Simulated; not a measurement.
The numbers below are computed, except where a source is named.
Problem. U2+, 90 electrons, occupied as [Rn] 5f4. Level of theory: Dirac Kohn-Sham, PBE, spin-unpolarised, spherical densities, finite nucleus; open shells fill j = l - 1/2 first; Fermi nuclear charge, rms radius 5.8571 fm (a radial shooting solver on a logarithmic mesh with Libxc functionals). Some entries of the table are withheld. Estimate them.

orbital  occ.  eigenvalue (eV)  <r> (bohr)  r(max) (bohr)
1s1/2       2        -115654.1     0.01366       0.008131
2s1/2       2        -21608.36     0.05655        0.04858
2p1/2       2        -20859.27     0.04577        0.03464
2p3/2       4        -17032.53     0.05599        0.04357
3s1/2       2        -5460.545      0.1472         0.1371
3p1/2       2        -5114.809      0.1382            (1)
3p3/2       4        -4233.170      0.1566            (2)
3d3/2       4        -3677.156      0.1351         0.1112
3d5/2       6        -3498.203      0.1405         0.1159
4s1/2       2        -1397.141      0.3201         0.3051
4p1/2       2        -1240.361      0.3183         0.3009
4p3/2       4        -1010.554      0.3548         0.3354
4d3/2       4        -758.5827      0.3516            (3)
4d5/2       6        -716.2984      0.3626            (4)
4f5/2       6        -385.2221      0.3521         0.2835
4f7/2       8        -374.2096      0.3575         0.2878
5s1/2       2        -316.4332      0.6685         0.6347
5p1/2       2              (5)      0.6955         0.6530
5p3/2       4              (6)      0.7750         0.7249
5d3/2       4        -111.7878      0.8709         0.7847
5d5/2       6        -103.7906      0.8996         0.8085
6s1/2       2         -57.5209       1.491          1.362
6p1/2       2         -40.2711       1.672          1.491
6p3/2       4         -31.7801       1.911          1.691
7s1/2       0         -14.0869       3.620          3.293
5f5/2       4         -13.4439         (7)          1.070
6d3/2       0         -13.2951       2.815          2.316
6d5/2       0         -12.6979       2.929          2.413
5f7/2       0         -12.6812         (8)          1.094

Solution. 
(1) 3p1/2 r(max) (bohr): 0.1268
(2) 3p3/2 r(max) (bohr): 0.1446
(3) 4d3/2 r(max) (bohr): 0.3232
(4) 4d5/2 r(max) (bohr): 0.3331
(5) 5p1/2 eigenvalue (eV): -255.4951
(6) 5p3/2 eigenvalue (eV): -201.3071
(7) 5f5/2 <r> (bohr): 1.532
(8) 5f7/2 <r> (bohr): 1.587

Run time: the run behind this took 0.16 s of wall time on one thread (processor not recorded).
